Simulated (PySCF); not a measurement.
Ionisation energy of Po²⁺ by level of theory

Po²⁺ [Xe] 4f14 5d10 6s2 6p2 (3P) → Po³⁺ [Xe] 4f14 5d10 6s2 6p1 (2P), as a difference of total energies. Computed with PySCF 2.14 in aug-cc-pwCVTZ-PP with ECP60MDF (8s7p6d4f1g, 96 functions), with scalar relativity through the core potential. Correlated levels: valence: 5s2 5p6 5d10 frozen. The calculations carry no spin-orbit coupling.

| method | ionisation energy (eV) |
| --- | --- |
| UHF | 25.602 |
| MP2 (valence) | 25.898 |
| SCS-MP2 (valence) | 25.840 |
| CCSD (valence) | 25.935 |
| CCSD(T) (valence) | 25.950 |

Problem. How much does correlation contribute at CCSD(T) (valence)?

Solution. 25.950 − (25.602) = 0.348 eV, measured against UHF.

Spin-orbit coupling is strong in these open shells (close to jj coupling). The scalar numbers leave it out and a first-order estimate fails, so it can dominate the gap to the real levels.

Errors of the correlated levels include the incompleteness of this basis and the frozen core.

For comparison: 27.3 ± 0.7 eV (semi-empirical (NIST evaluation); NIST Atomic Spectra Database, ionization energies).
